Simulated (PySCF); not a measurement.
Values are calculated unless marked as measured or tabulated.
## CH7Ge2O2

The system: CH7Ge2O2, a small molecule (built as: Ge site whose three back bonds go to GeH3, OH, OCH3); neutral, doublet. The structure, one conformer, was relaxed in the gas phase by PBE0-D3(BJ)/def2-SVP. No frequency run checks that it is a minimum.

SMILES: C[O][Ge]([OH])[GeH3]

Coordinates in Å:
```
Ge1     0.202    1.029   -0.629
Ge2     2.052   -0.538   -0.056
O3      0.545    2.517    0.291
O4     -1.296    0.491    0.206
C5     -1.973   -0.688   -0.117
H6      2.170   -0.678    1.474
H7      1.756   -1.915   -0.680
H8      3.364    0.008   -0.642
H9     -0.247    2.822    0.753
H10    -2.723   -0.889    0.665
H11    -1.304   -1.570   -0.167
H12    -2.508   -0.618   -1.082
```

EPR values by unrestricted B3LYP, IGLO-III on C O, def2-TZVP-core on Ge, pcH-1 on H (-core: s and p functions uncontracted, three tight s functions added).

(1) Predict g and the largest hyperfine couplings. Where does the spin sit?

(2) How do the isotropic couplings move with BHandHLYP?

## Answers

(1) g = 1.9940, 2.0040, 2.0080. The spin sits on Ge1 (59 %, bonded to 1 Ge + 2 O) by Mulliken populations.
```tsv
atom	isotope	isotropic (MHz)	dipolar, principal values (MHz)
Ge1	73Ge	-242.1	-43.6, 20.7, 22.9
Ge2	73Ge	-99.6	-23.1, 11.1, 12.1
H6	1H	65.9	-3.3, 0.8, 2.5
O4	17O	-17.8	-37.0, 17.7, 19.3
O3	17O	-17.7	-33.9, 16.5, 17.4
H9	1H	-7.1	-8.2, -2.9, 11.0
```

(2) Ge1 -242.1 to -259.1 MHz, Ge2 -99.6 to -98.0 MHz, H6 65.9 to 66.0 MHz, O4 -17.8 to -23.1 MHz.

Hyperfine couplings lack scalar relativity, which matters from Cu on.

Timing: of two timed runs behind this (inputs of 12 atoms), the shorter took 2.5 min of wall time and the longer 2.7 min, on one thread of AMD EPYC 9R45. The hosts were shared, so the times are rough.
